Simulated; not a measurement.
Reactions of `C=C(C)CS`.

Calculated with an electronic-structure code (gas phase, PBE0-D4/def2-TZVP geometries, no zero-point term in ΔE). CCSD(T)/CBS is the MP2 limit (def2-TZVPP, def2-QZVPP) plus CCSD(T) − MP2 in def2-TZVPP, frozen cores. This one scheme is used for every species, atoms too. Functionals use def2-TZVPP. B3LYP here is the variant with VWN-RPA as its local correlation; programs differ in this. No spin–orbit coupling; open shells (•) take unrestricted orbitals. Spin–orbit coupling would lower the free atoms: a little for C, S. Bonds to Ge, Se are less sure, by a few kJ/mol each and by 10 to 20 or more in all where they break to atoms, as the def2 sets lack core-valence functions. Scalar relativity is left out up to krypton. One conformer a species, not always the lowest.

```json
{"reaction": "`C=C(C)CS` + H–F → `C=C(C)F` + CH₃SH", "CCSD(T)/CBS(def2) (kJ/mol)": "43"}
{"reaction": "`C=C(C)CS` → `[CH2]` (triplet) + `C=CCS`", "CCSD(T)/CBS(def2) (kJ/mol)": "455"}
{"reaction": "`C=C(C)CS` → 4 C• + 8 H• + S•", "CCSD(T)/CBS(def2) (kJ/mol)": "5084"}
{"reaction": "`C=C(C)CS` + `C#C` → `C#CC(=C)C` + CH₃SH", "CCSD(T)/CBS(def2) (kJ/mol)": "?"}
{"reaction": "`C=C(C)CS` + H–F → `C=C(F)CS` + CH₄", "CCSD(T)/CBS(def2) (kJ/mol)": "38"}
{"reaction": "`C=C(C)CS` → `C=CC(C)S`", "CCSD(T)/CBS(def2) (kJ/mol)": "?"}
{"reaction": "`C=C(C)CS` + `[CH3][Al]([OH])[F]` → `C[O][Al]([CH3])[F]` + `C=CCS`", "CCSD(T)/CBS(def2) (kJ/mol)": "82"}
{"reaction": "`C=C(C)CS` + `[OH][GeH2][SeH]` → `C[Se][GeH2][OH]` + `C=CCS`", "CCSD(T)/CBS(def2) (kJ/mol)": "23"}
{"reaction": "`C=C(C)CS` + NH₃ → `C=C(C)CN` + H₂S", "CCSD(T)/CBS(def2) (kJ/mol)": "?"}
{"reaction": "`C=C(C)CS` + H₂O → `C=C(O)CS` + CH₄", "CCSD(T)/CBS(def2) (kJ/mol)": "23"}
```

Fill in the missing values. (Estimate.)

The calculation gave: `C=C(C)CS` + `C#C` → `C#CC(=C)C` + CH₃SH: -16.9 kJ/mol; `C=C(C)CS` → `C=CC(C)S`: +8.4 kJ/mol; `C=C(C)CS` + NH₃ → `C=C(C)CN` + H₂S: +29.7 kJ/mol.

Largest T1 diagnostic: 0.013, for `C#C`.

Wall times of runs on species here (2 to 14 atoms): PBE0-D4/def2-TZVPP single point (20 runs), 0.15 to 4.4 s each; CCSD(T)/def2-QZVPP single point (8 runs), 0.75 to 14 s each; PBE0-D4/def2-TZVP vibrational analysis (15 runs), 0.8 s to 4.1 min each; PBE0-D4/def2-TZVP relaxation (20 runs), 0.6 s to 3.8 min each; MP2/def2-QZVPP single point (12 runs), 7.5 to 37 s each; CCSD(T)/def2-TZVPP single point (20 runs), 0.25 s to 5.2 min each. They ran on 2 to 4 threads of various AMD EPYC, Arm Neoverse and Intel Xeon processors (where recorded). Some hosts were shared, and the program was a development build.
